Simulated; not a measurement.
CH$_{5}$FN$_{2}$Si (`N[Si]1(F)CN1`). Charge 0, multiplicity 1.

Z-matrix (Å, degrees):
```
Si
F 1 1.593
C 1 1.817 2 117.2
N 1 1.682 2 104.7 3 -156.9
N 1 1.660 2 123.6 3 60.4
H 3 1.089 1 126.4 2 -148.7
H 3 1.092 1 117.9 2 8.0
H 4 1.004 1 122.1 2 -173.1
H 4 1.005 1 122.5 2 21.8
H 5 1.004 1 145.7 2 17.4
```

Question: What are the harmonic wavenumbers in cm⁻¹ at PBE0-D4/def2-TZVP (finite differences of forces, unscaled)? (An estimate is asked.)

Answer: Computed: 180, 232, 252, 270, 341, 352, 363, 645, 765, 784, 803, 882, 954, 1010, 1097, 1128, 1201, 1477, 1569, 3071, 3140, 3637, 3664, 3740.

Question: Is this a minimum?

Answer: Yes, all 24 modes are real.

Question: Give the ideal-gas thermochemistry at 298.15 K and 1 bar (rigid rotor, harmonic oscillator; point group C1, symmetry number 1).

Answer: Zero-point energy 188.7 kJ/mol; H(298) − E = 208.4 kJ/mol; entropy 326.5 J/(mol·K), of which translation 165.3, rotation 108.7, vibration 52.6; G(298) − E = 111.1 kJ/mol.

Question: And at 400, 500, 600, 800 and 1000 K?

Answer: 
```
T (K)  H − E (kJ/mol)  S (J/mol/K)  G − E (kJ/mol)
  400           220.2        360.2            76.1
  500           233.4        389.8            38.6
  600           248.1        416.4            -1.8
  800           280.3        462.6           -89.8
 1000           315.3        501.7          -186.3
```

Wall-clock times of runs on this molecule (10 atoms): PBE0-D4/def2-TZVP relaxation, 18 s; PBE0-D4/def2-TZVP vibrational analysis, 68 s. They ran on 4 threads of Intel Xeon 6975P-C. The hosts were shared, so the times are rough. The program was a development build.
